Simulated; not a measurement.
The strontium ion Sr+, configuration [Kr] 5s1. Calculated with a radial shooting solver on a logarithmic mesh with Libxc functionals: scalar-relativistic Kohn-Sham, LDA (Slater exchange, VWN5 correlation), spin-polarised, spherical densities, finite nucleus; open shells are filled with parallel spins first (spin-orbit coupling, left out, can overturn this in heavy ions); Fermi nuclear charge, rms radius 4.224 fm.

Unscreened Slater integrals over Kohn-Sham orbitals (cm^-1). They are taken over the spin-up orbitals. Empty in this configuration: 4d.

integral,value
"F0(5s,5s)",51648
"F0(5s,4p)",64513
"G1(5s,4p)",5162.4
"F0(5s,4s)",65489
"G0(5s,4s)",3059.9
"F0(5s,3d)",69609
"G2(5s,3d)",1571.6
"F0(5s,4d)",57805
"G2(5s,4d)",19663
"F0(4p,4p)",126540
"F2(4p,4p)",66070
"F0(4p,4s)",135100
"G1(4p,4s)",90347
"F0(4p,3d)",165170
"F2(4p,3d)",35643
"G1(4p,3d)",11612
"G3(4p,3d)",10967
"F0(4p,4d)",88193
"F2(4p,4d)",37393
"G1(4p,4d)",42906
"G3(4p,4d)",25570
"F0(4s,4s)",145860
"F0(4s,3d)",186400
"G2(4s,3d)",15511
"F0(4s,4d)",90937
"G2(4s,4d)",27102
"F0(3d,3d)",402410
"F2(3d,3d)",195200
"F4(3d,3d)",123340
"F0(3d,4d)",99334
"F2(3d,4d)",12073
"F4(3d,4d)",4638.3
"G0(3d,4d)",3710.2
"G2(3d,4d)",3942.6
"G4(3d,4d)",2906.4
"F0(4d,4d)",71170
"F2(4d,4d)",34346
"F4(4d,4d)",21841

Cost: the run behind this took 3.5 s (wall time) on one thread (processor not recorded).
